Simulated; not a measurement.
Md VII, configuration [Rn] 5f9. All-electron calculation, scalar-relativistic Kohn-Sham, PBE, spin-unpolarised, spherical densities, point nucleus. Program: a radial shooting solver on a logarithmic mesh with Libxc functionals.

Radial electron density D(r) = 4 pi r^2 rho(r):

r (bohr),D(r) (e/bohr)
0.0007654,27.50
0.0008839,32.58
0.001021,38.44
0.001179,45.16
0.001362,52.79
0.001572,61.33
0.001816,70.77
0.002097,81.02
0.002422,91.92
0.002797,103.2
0.00323,114.5
0.003731,125.3
0.004309,135.0
0.005016,143.3
0.005793,148.7
0.00669,151.1
0.007726,150.4
0.008923,146.7
0.01031,141.1
0.0119,135.1
0.01374,130.9
0.01587,131.0
0.01833,137.2
0.02117,150.1
0.02445,168.0
0.02824,186.6
0.03261,200.5
0.03766,204.4
0.04349,196.7
0.05023,181.0
0.05801,166.3
0.067,162.2
0.07737,172.4
0.08936,190.0
0.1032,200.3
0.1192,191.3
0.1376,165.0
0.159,138.2
0.1836,129.1
0.212,139.0
0.2448,150.0
0.2828,142.3
0.3266,113.7
0.3771,80.49
0.4356,59.75
0.5071,53.91
0.5856,53.18
0.6763,48.34
0.781,39.17
0.902,29.79
1.042,22.59
1.203,17.08
1.389,12.11
1.605,7.516
1.853,3.890
2.14,1.625
2.472,0.5323
2.854,0.1315
3.297,0.02330
3.807,0.002820
4.397,0.0002212

D(r) has 4 maxima, at r = 0.00696, 0.0368, 0.105, 0.251 bohr, and minima at 0.0148, 0.0649, 0.181 bohr, inside which lie 1.81, 10.68, 30.17 electrons.

Run time: the run behind this needed 0.2 s (wall time) on one thread (processor not recorded).
